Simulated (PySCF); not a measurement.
Order these species by their calculated properties.

All species are isolated and taken at one optimised geometry, non-relativistic unless stated. Electronic properties by PySCF.

Dipoles, sizes and rotational constants follow the conformer. The torsions of the flexible species, by atom-mapped SMILES:
- `[SiH3:1][CH2:2][CH2:3][SiH2:4][P:5]([SiH3:6])[SiH3:7]`: Si1–C2–C3–Si4 -172°, C2–C3–Si4–P5 47°, C3–Si4–P5–Si6 58°
- `[H]/[N:1]=[CH:2]/[C@@H:3]([C@@H:4]1[CH2:5][SiH2:6]1)[N:7]([SiH3:8])[SiH3:9]`: N1–C2–C3–C4 18°, C2–C3–C4–C5 48°, C2–C3–N7–Si8 143°
- `[CH3:1][C@@H:2]([SiH3:3])[Si@:4]([NH2:5])([C:6]#[N:7])[CH2:8][SiH3:9]`: C1–C2–Si4–N5 -67°, C2–Si4–C8–Si9 52°, H–N5–Si4–C2 171°, H–N5–Si4–C2 -48°
- `[CH3:1][CH2:2][Si@H:3]([NH:4][SiH3:5])[C:6]([F:7])([F:8])[F:9]`: C1–C2–Si3–N4 -61°, C2–Si3–N4–Si5 -134°, C2–Si3–C6–F7 -175°
- `[CH3:1][N:2]([CH3:3])[SiH2:4][C@@H:5]([F:6])[CH2:7][F:8]`: C1–N2–Si4–C5 -41°, N2–Si4–C5–F6 73°, Si4–C5–C7–F8 62°
- `[CH3:1][Si@@H:2]([SiH3:3])[NH:4][CH2:5][C:6]([F:7])([F:8])[F:9]`: C1–Si2–N4–C5 -170°, Si2–N4–C5–C6 -76°, N4–C5–C6–F7 -54°
- `[CH2:1]=[CH:2][CH2:3]/[CH:4]=[C:5](/[SiH2:6][F:7])[S:8][CH3:9]`: C1–C2–C3–C4 126°, C2–C3–C4–C5 135°, C4–C5–Si6–F7 -2°, C4–C5–S8–C9 -157°
- `[CH3:1][C:2]#[C:3][Si@@H:4]([F:5])[C@H:6]([CH3:7])[S:8][CH3:9]`: C3–Si4–C6–C7 -72°, Si4–C6–S8–C9 64°
- `[CH2:1]=[C:2]([CH3:3])[CH2:4][SiH2:5][SiH2:6][SiH2:7][Cl:8]`: C1–C2–C4–Si5 -97°, C2–C4–Si5–Si6 51°, C4–Si5–Si6–Si7 61°, Si5–Si6–Si7–Cl8 173°
- `[CH3:1][O:2]/[C:3]=[C:4](\[CH2:5][F:6])[C:7]([F:8])([F:9])[F:10]`: C1–O2–C3–C4 0°, C3–C4–C5–F6 0°, C3–C4–C7–F8 -121°
- `[F:1][C:2]([F:3])([F:4])[SiH2:5][NH:6][CH2:7][CH2:8][SiH3:9]`: F1–C2–Si5–N6 79°, C2–Si5–N6–C7 179°, Si5–N6–C7–C8 -78°, N6–C7–C8–Si9 -58°
- `[CH3:1][CH2:2][NH:3][Si@@H:4]([SiH3:5])[C:6]([F:7])([F:8])[F:9]`: C1–C2–N3–Si4 83°, C2–N3–Si4–Si5 57°, N3–Si4–C6–F7 -69°

The conformers of `C[C@@H]1[C@H](F)[C@]12C[SiH2]CS2` aren't listed.

(1) Rank by HOMO–LUMO gap, highest first (PBE0/pcSseg-1 at GFN2-xTB geometries).
A. `C[C@@H]1[C@H](F)[C@]12C[SiH2]CS2`
B. `[H]/N=C/[C@@H]([C@@H]1C[SiH2]1)N([SiH3])[SiH3]`
C. `[Si@@](N)(C[SiH3])([C@@H](C)[SiH3])C#N`
D. `CC[Si@H](N[SiH3])C(F)(F)F`
E. `[SiH3]CC[SiH2]P([SiH3])[SiH3]`

(2) Rank by HOMO energy, lowest first (PBE0/pcSseg-1 at GFN2-xTB geometries).
A. `CN(C)[SiH2][C@@H](F)CF`
B. `CC[Si@H](N[SiH3])C(F)(F)F`
C. `C[Si@@H]([SiH3])NCC(F)(F)F`
D. `N[Si@]([C@@H](C)[SiH3])(C[SiH3])C#N`
E. `C=CC/C=C(/[SiH2]F)SC`
F. `[SiH2]([SiH2][SiH2]CC(C)=C)Cl`
G. `CC#C[Si@@H](F)[C@H](C)SC`

(3) Rank by smallest rotational constant, highest first (GFN2-xTB).
A. `CO/[C]=C(\CF)C(F)(F)F` [radical]
B. `FC(F)(F)[SiH2]NCC[SiH3]`
C. `[H]/N=C/[C@@H]([C@@H]1C[SiH2]1)N([SiH3])[SiH3]`
D. `C[Si@@H]([SiH3])NCC(F)(F)F`
E. `[SiH2]([SiH2][SiH2]CC(C)=C)Cl`
F. `CN(C)[SiH2][C@@H](F)CF`

(4) Rank by dipole moment, highest first (PBE0/pcSseg-1 at GFN2-xTB geometries).
A. `CC#C[Si@@H](F)[C@H](C)SC`
B. `[Si@@H]([SiH3])(C)NCC(F)(F)F`
C. `FC(F)(F)[SiH2]NCC[SiH3]`
D. `C=CC/C=C(/[SiH2]F)SC`
E. `CCN[Si@@H]([SiH3])C(F)(F)F`
F. `[Si@@]([C@@H](C)[SiH3])(C#N)(N)C[SiH3]`
G. `C=C(C)C[SiH2][SiH2][SiH2]Cl`
H. `[SiH3]CC[SiH2]P([SiH3])[SiH3]`

## Answers

(1) C (7.82 eV), D (7.63 eV), E (6.95 eV), A (6.49 eV), B (5.71 eV).

(2) D (-8.04 eV), B (-7.59 eV), C (-7.29 eV), F (-7.10 eV), A (-6.47 eV), E (-6.35 eV), G (-6.24 eV).

(3) F (0.758 GHz), A (0.685 GHz), C (0.604 GHz), D (0.541 GHz), B (0.469 GHz), E (0.388 GHz).

(4) F (3.90 D), C (3.41 D), E (3.26 D), A (2.73 D), G (2.42 D), B (2.06 D), D (1.84 D), H (0.91 D).

Time and hardware: 13 timed runs behind this (inputs of 15 to 23 atoms) took 35 s to 1.9 min of wall time each (median 58 s), on one thread of various Arm Neoverse processors. The hosts were shared with other jobs, which can slow a run.
